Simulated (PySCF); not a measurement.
hexa-1,5-diene (C6H10), SMILES C(CCC=C)=C. Atoms are numbered in the order given.

```xyz
16

C      2.6005    -0.5982     0.2407
C      1.2772    -0.6040     0.0591
C      0.5201     0.3975    -0.7688
C     -0.5471     1.1721     0.0206
C     -1.7746     0.4065     0.4388
C     -2.1263    -0.8286     0.0701
H      3.2395     0.1574    -0.2294
H      3.0972    -1.3484     0.8624
H      0.6779    -1.3755     0.5565
H      1.2329     1.1152    -1.2060
H      0.0345    -0.1122    -1.6212
H     -0.8809     2.0390    -0.5806
H     -0.0814     1.6139     0.9205
H     -2.4491     0.9580     1.1066
H     -3.0590    -1.2774     0.4218
H     -1.5103    -1.4419    -0.5933
```
Charge 0, spin multiplicity 1.

Coordinates come from a B3LYP-D3(BJ)/def2-SVP optimisation. One conformer was computed; it need not be the lowest.

Method: ωB97X/def2-TZVP in PySCF.

ESP charges are fitted to the potential on shells at 1.4 to 2.0 van der Waals radii. Atomic charges (e):

```
atom  meta-Löwdin  ESP fit  Löwdin    IAO
----  -----------  -------  ------  -----
C1          -0.27    -0.57   -0.22  -0.32
C2          -0.09    -0.07   -0.20  -0.12
C3          -0.19     0.00   -0.25  -0.25
C4          -0.19    -0.04   -0.25  -0.25
C5          -0.09    -0.05   -0.20  -0.12
C6          -0.28    -0.55   -0.23  -0.33
H7           0.11     0.22    0.12   0.14
H8           0.12     0.21    0.12   0.15
H9           0.11     0.13    0.14   0.14
H10          0.10     0.04    0.14   0.13
H11          0.11     0.05    0.14   0.14
H12          0.11     0.04    0.15   0.14
H13          0.11     0.06    0.15   0.14
H14          0.11     0.11    0.14   0.14
H15          0.12     0.20    0.12   0.15
H16          0.11     0.21    0.12   0.13
```

Computed Mayer and Wiberg (Löwdin basis) orders of the bonds:
| bond | Mayer | Wiberg |
|---|---|---|
| C1–C2 | 1.96 | 2.19 |
| C2–C3 | 0.95 | 1.22 |
| C3–C4 | 0.95 | 1.19 |
| C4–C5 | 0.99 | 1.24 |
| C5–C6 | 1.91 | 2.18 |
| C1–H7 | 0.98 | 0.89 |
| C1–H8 | 0.98 | 0.90 |
| C2–H9 | 0.94 | 0.83 |
| C3–H10 | 0.99 | 0.84 |
| C3–H11 | 0.99 | 0.83 |
| C4–H12 | 0.96 | 0.83 |
| C4–H13 | 0.97 | 0.83 |
| C5–H14 | 0.96 | 0.83 |
| C6–H15 | 0.98 | 0.89 |
| C6–H16 | 0.98 | 0.89 |
